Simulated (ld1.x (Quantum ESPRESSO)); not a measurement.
Building the ultrasoft potential for iridium (Ir) (LDA (PZ), fully relativistic).

```json
{"Element": "iridium", "Generator": "ld1.x (Quantum ESPRESSO) 7.5", "Type": "ultrasoft", "Functional": "LDA (PZ)", "Relativity": "fully relativistic", "Frozen core": "[Xe] 4f14", "Valence charge": "9", "Reference configuration": "5d7 6s2 6p0", "Partial waves": "6s (bound): rcut 1.75, rcutus 2.45 bohr; 6s channel at 0.35 Ry: rcut 1.75, rcutus 2.45 bohr; 6p (bound, empty): rcut 2.35, rcutus 3.10 bohr; 6p channel at 1.65 Ry: rcut 2.35, rcutus 3.10 bohr; 5d (bound): rcut 2.00, rcutus 2.25 bohr; 5d channel at -0.2 Ry: rcut 2.00, rcutus 2.25 bohr", "Local potential": "all-electron potential smoothed inside 1.85 bohr (lloc = -1)", "Core correction": "Bessel-smoothed model core inside 1.05 bohr", "Augmentation charge": "PSQ, inside the norm-conserving radii"}
```

Open shells are filled in proportion to 2j + 1 (rel_dist='average').

All-electron outer shells of the reference configuration (LDA (PZ), scalar-relativistic, ld1.x):

| shell | level (eV) | outermost node (bohr) | outermost maximum (bohr) |
| --- | --- | --- | --- |
| 4f | -62.55 | – | 0.39 |
| 5p | -54.92 | 0.54 | 1.01 |
| 5d | -7.36 | 0.59 | 1.31 |
| 6s | -6.59 | 1.17 | 2.38 |
| 6p | -1.35 | 1.39 | 3.43 |

Results:

* Cutoffs needed: 21 Ry and 35 Ry (the cutoffs (Ry, on a coarse ladder) from which the occupation-weighted sum of valence levels, in a spherical-Bessel basis at the reference potential, stays within 10 and 1 mRy of its value at 400 Ry)
* Ghost test: ghost state, extra bound levels that the all-electron valence spectrum of the same l lacks: s at -45.8 eV; a true bound ghost makes a file unfit for plane-wave use (spherical-Bessel basis up to 400 Ry, 20 bohr box)
* Configuration tests: test run stopped at test 1 of 7 (negative rho)
* Lowest eigenvalue of the overlap operator: 0.32 (s channel)
* Density cutoff estimated by the generator: 232 Ry

Generation and tests took about 1.6 s on one core of a shared server CPU.
